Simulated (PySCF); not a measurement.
Cu(THT)I, C₄H₈CuIS (singlet state).
Cartesian coordinates in Å at the PBE0-D3(BJ)/def2-SVP level; atoms count from 1:
```
atom  x, y, z in Å
Cu1   -1.4131   -0.8514   -2.0075
S2    -1.4467   -0.7577    0.2116
C3    -0.9948    1.0268    0.4196
C4     0.4702    1.0494    0.8458
C5     1.1574   -0.1483    0.2023
C6     0.2732   -1.3459    0.5007
H7    -1.6705    1.4659    1.1661
H8    -1.1559    1.5297   -0.5430
H9     0.9380    2.0035    0.5588
H10    0.5386    0.9673    1.9428
H11    1.2312   -0.0090   -0.8901
H12    2.1758   -0.3021    0.5912
H13    0.4567   -2.2123   -0.1488
H14    0.3466   -1.6649    1.5513
I15   -0.9395   -0.8270   -4.3568
```

Theory: PySCF 2.14.0, density-fitted response routines, TDDFT CAM-B3LYP/def2-SVPD, vertical, gas phase, core orbitals frozen in the response, def2 core potentials past Kr. Spin–orbit coupling is left out.

Frontier orbitals with the atoms that hold most of them (Löwdin shares over 4%, at most four atoms; ? is withheld):

```tsv
orbital	ε (eV)	atoms
HOMO-3	-8.96	Cu1 41%, S2 30%, I15 14%, C3 5%
HOMO-2	-8.33	I15 56%, Cu1 39%
HOMO-1	-7.38	I15 88%, Cu1 11%
HOMO	-7.37	I15 86%, Cu1 12%
LUMO	0.15	?
LUMO+1	0.20	Cu1 35%, S2 22%, I15 10%, C3 6%
LUMO+2	0.63	S2 32%, Cu1 24%, I15 8%, C3 7%
```

(1) Give the leading atoms of the LUMO.

(2) The HOMO–LUMO gap is 7.52 eV. Where does the response calculation put the lowest singlet, and from which orbitals?

## Answers

(1) S2 (bonded to 2 C and Cu) 43%; Cu1 (bonded to I and S) 18%; C6 (bonded to C, S and 2 H) 9%; C3 (bonded to C, S and 2 H) 6%. By element: sulfur 43%, copper 18%, carbon 16% or more.

(2) S1 is at 4.82 eV (f = 0.033), 2.70 eV below the gap, made of HOMO→LUMO+1 (62%), HOMO→LUMO+3 (10%), HOMO→LUMO+2 (10%). Its leading pair isn't HOMO and LUMO; the energies of that pair differ by 7.57 eV. Without the coupling terms of the response equations the lowest excitation would equal the gap.

For S1 the Löwdin share of copper is 12% in HOMO and 35% in LUMO+1.

Next come S2 at 4.84 eV (f 0.031), HOMO-1→LUMO+1 (57%), HOMO-1→LUMO+2 (11%), HOMO-1→LUMO+3 (10%); S3 at 4.96 eV (f 0.0018), HOMO→LUMO (70%); S4 at 5.12 eV (f 0.023), HOMO-1→LUMO (66%); S5 at 5.41 eV (f 0.020), HOMO-3→LUMO (31%), HOMO-2→LUMO (29%), HOMO-2→LUMO+1 (14%).

Löwdin shares depend on the basis, the more so with diffuse functions.

The TDDFT CAM-B3LYP/def2-SVPD run behind this (15 atoms in its input) needed 6.5 min of wall time on one thread of Intel Xeon Platinum 8488C, with a peak memory of 1.7 GiB. The host was shared with other jobs, which can slow a run.
